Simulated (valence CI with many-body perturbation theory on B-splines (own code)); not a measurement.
Which ion has this spectrum?

A relativistic CI+MBPT calculation for an atom or ion with 66 electrons gives these levels (cm⁻¹):

```tsv
J	Parity	E	g
2	even	0	1.34
0	even	54333	
2	odd	1113225	1.05
0	odd	1129367	
1	odd	1134883	1.11
3	odd	1137387	1.10
1	even	1183634	1.50
2	even	1209341	1.16
4	odd	1330800	1.26
2	odd	1355111	1.24
3	odd	1417329	1.21
1	odd	1439452	1.06
2	odd	1940431	1.49
1	odd	2015025	1.18
```

The energies are calculated, and their last digits are not significant.

Q: Which is it?
A. Rf38+
B. Lr37+
C. Fm34+
D. No36+

A: B. Lr37+, ground level (5s^2 5p1/2^2 5p3/2^2) J=2.

Timing: the run behind this took 8.7 min of wall time on one thread of Intel Xeon at 2.3 GHz. The host was shared, so the time is rough.
